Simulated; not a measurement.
Species: W V. Configuration: [Kr] 4d10 4f14 5p6 5d2 6p2 (not the ground configuration).

Method: scalar-relativistic Kohn-Sham, LDA (Slater exchange, Perdew-Wang correlation), spin-polarised, spherical densities, finite nucleus; open shells are filled with parallel spins first (spin-orbit coupling, left out, can overturn this in heavy ions); Fermi nuclear charge, rms radius 5.3658 fm; computed with a radial shooting solver on a logarithmic mesh with Libxc functionals.

Energy parts (hartree):
| part | energy |
|---|---|
| total | -16120.1915 |
| kinetic | 17750.7627 |
| electron-nucleus | -39702.2496 |
| Hartree | 6142.2544 |
| exchange-correlation | -310.9591 |

Orbitals (lengths in bohr, moments of r in powers of bohr):
orbital,occ.,eigenvalue (hartree),<r^4>
1s up,1,-2553.232,5.832e-07
1s down,1,-2553.230,5.832e-07
2s up,1,-442.7128,0.00008772
2s down,1,-442.7063,0.00008772
2p up,3,-387.7394,0.00006878
2p down,3,-387.7334,0.00006878
3s up,1,-103.7306,0.003229
3s down,1,-103.7270,0.003228
3p up,3,-87.44322,0.003469
3p down,3,-87.43928,0.003469
3d up,5,-68.64448,0.002678
3d down,5,-68.63928,0.002678
4s up,1,-23.22751,0.07580
4s down,1,-23.21997,0.07576
4p up,3,-17.88055,0.1009
4p down,3,-17.87269,0.1008
4d up,5,-11.09125,0.1476
4d down,5,-11.08162,0.1470
4f up,7,-3.54492,0.4231
4f down,7,-3.52872,0.4092
5p up,3,-3.72446,3.629
5p down,3,-3.65913,3.542
5d up,2,-2.04991,10.98
5d down,0,-1.96527,10.63
6p up,2,-1.30708,84.76
6p down,0,-1.21139,92.67

The highest occupied level is 6p up at -35.567 eV. The configuration is held as typed, so some empty levels lie below it. The density falls to 0.001 e/bohr^3 at r = 4.07 bohr.

The calculation behind this needed 0.3 s on one thread (processor not recorded).
